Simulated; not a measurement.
Complexes of Mo with 0 d electrons: binding per atom (eV) at several levels, gas phase, relaxed structures. Core potentials for Mo in the def2 sets, no spin–orbit coupling. Binding counts from free atoms in the multiplicity of their measured ground term, without zero-point energy. Names give formal oxidation states. The structures are stationary points that may keep the symmetry of their start. Remarks come from the PBE and PBE0 runs and from stability tests at other levels; not every state was tested.

```csv
species,state,geometry,PBE-D4/def2-SVP,PBE-D4/def2-TZVP,r2SCAN-D4/def2-TZVP,PBE0-D4/def2-SVP,PBE0-D4/def2-TZVP,remarks
Mo(CtBu)(OMe)3 (C8H18MoO3),singlet,PBE-D4/def2-SVP,4.34,4.29,4.18,4.22,4.17,restricted SCF unstable in HF
MoOCl4 (MoCl4O),singlet,PBE-D4/def2-SVP,3.77,3.70,3.47,3.33,3.29,restricted SCF unstable in HF
Mo(OH)F5 (MoOF5H),singlet,r2SCAN-D4/def2-SVP,4.48,4.33,4.10,3.98,3.88,–
MoO2(NMe2)2 (C4H12MoN2O2),singlet,PBE-D4/def2-SVP,4.32,4.26,4.11,4.14,4.09,–
Mo(CH)Cl3 (CHCl3Mo),singlet,PBE0-D4/def2-SVP,3.85,3.81,3.60,3.55,3.54,restricted SCF unstable in HF
MoSeBr4,singlet,r2SCAN-D4/def2-SVP,2.95,2.91,2.71,2.59,2.57,restricted SCF unstable in HF
Mo(CH)(OtBu)3 (C13H28MoO3),singlet,PBE-D4/def2-SVP,4.38,4.32,4.23,4.28,4.23,restricted SCF unstable in HF
```

Run times: 79 timed runs behind this (inputs of 6 to 45 atoms) needed 0.95 s to 2.3 min of wall time each (median 13 s), on 2 to 4 threads of various AMD EPYC, Arm Neoverse and Intel Xeon processors, plus one NVIDIA H100 GPU for 22 of the runs. The hosts and some GPUs were shared, and the program was a development build.
